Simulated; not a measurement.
Reactions of CH4OSn (`O=[CH][SnH3]`).

Computed with an electronic-structure code on PBE0-D4/def2-TZVP structures; ΔE is electronic, products minus reactants. CCSD(T)/CBS is the MP2 limit (def2-TZVPP, def2-QZVPP) plus CCSD(T) − MP2 in def2-TZVPP, frozen cores. This one scheme is used for every species, atoms too. Open shells (•) are unrestricted, without spin–orbit coupling. Spin–orbit coupling would lower the free atoms: a little for C, O; strongly for Sn. Elements past krypton have def2 core potentials. For Ga, Ge, In, Sn outer-core shells are correlated without core-valence functions, so the limit isn't a true one: a few kJ/mol of doubt a bond, and 10 to 20 or more in all where bonds break to atoms. Scalar relativity is left out up to krypton. Each species was taken in one conformer, which may not be the lowest.

| reaction | HF/CBS(def2) (kcal/mol) | CCSD(T)/CBS(def2) (kcal/mol) |
| --- | --- | --- |
| `O=[CH][SnH3]` + `[SiH3][GeH2][GaH2]` → `[GaH2][SnH3]` + `O=[CH][GeH2][SiH3]` | -5.2 | -3.8 |
| `O=[CH][SnH3]` + H₂O → `[OH][SnH3]` + `C=O` | -14.3 | -9.9 |
| `O=[CH][SnH3]` + `CCN` → `CC[NH][SnH3]` + `C=O` | -5.2 | -5.1 |
| `O=[CH][SnH3]` + `OC[SiH2]CCl` → `ClC[SiH2][SnH3]` + `O=CCO` | -20.7 | -19.6 |
| `O=[CH][SnH3]` + `CC(F)Cl` → `C[C](F)(Cl)[SnH3]` + `C=O` | 5.4 | 1.5 |
| `O=[CH][SnH3]` + `[InH3]` → `O=[CH][InH2]` + `[SnH4]` | -0.5 | -0.5 |
| `O=[CH][SnH3]` + `O=CO` → `O=COC=O` + `[SnH4]` | -4.6 | -0.5 |
| `O=[CH][SnH3]` → `[CH2]1[O][SnH2]1` | 19.2 | 4.9 |
| `O=[CH][SnH3]` → C• + 4 H• + O• + Sn• | 347.7 | 517.0 |
| `O=[CH][SnH3]` + `CNC=N` → `C[NH][SnH2][CH]=O` + `C=N` | 6.2 | 3.2 |

Largest T1 diagnostic: 0.019, for `[CH2]1[O][SnH2]1`.

Wall times of runs on species here (3 to 13 atoms): PBE0-D4/def2-TZVPP single point (23 runs), 0.2 to 7 s each on 2 to 4 threads; PBE0-D4/def2-TZVP vibrational analysis (20 runs), 0.8 s to 4.1 min each on 2 to 4 threads, plus one NVIDIA H100 GPU for one of the runs. They ran on various AMD EPYC and Arm Neoverse processors (where recorded). Some hosts and some GPUs were shared with other jobs. The program was a development build.
